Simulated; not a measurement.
Species: the aluminium ion Al4+. Configuration: [He] 2s1 2p5 3d1 (not the ground configuration).

All-electron calculation, scalar-relativistic Kohn-Sham, PBE, spin-polarised, spherical densities, finite nucleus; open shells are filled with parallel spins first; Fermi nuclear charge, rms radius 3.061 fm. Program: a radial shooting solver on a logarithmic mesh with Libxc functionals.

Energy parts (eV):
part                      energy
total                  -6279.987
kinetic                 6294.897
electron-nucleus      -14284.334
Hartree                 2138.965
exchange-correlation    -429.514

Orbitals (lengths in bohr, moments of r in powers of bohr; <r^-3> diverges for s and p1/2):
orbital,occ.,eigenvalue (eV),<r^4>,<r^-3>
1s up,1,-1620.940,0.0009759,-
1s down,1,-1617.740,0.0009715,-
2s up,1,-198.1075,0.2968,-
2s down,0,-190.5245,0.3093,-
2p up,3,-161.4124,0.2779,42.48
2p down,2,-153.9923,0.2926,42.24
3d up,1,-35.4686,29.23,0.5415

The highest occupied level is 3d up at -35.469 eV. The configuration is held as typed, so some empty levels lie below it. The density falls to 0.001 e/bohr^3 at r = 3.13 bohr. Spin moment in Bohr magnetons: 3. Summed over all electrons, <r^2> = 6.427 bohr^2, which gives a Langevin (diamagnetic) susceptibility term of -5.09 x 10^-6 cm^3/mol. The spin density at the nucleus is 54.15 e/bohr^3 (1s -0.05, 2s 54.20).

Cost: the run behind this took 0.07 s of wall time on one thread (processor not recorded).
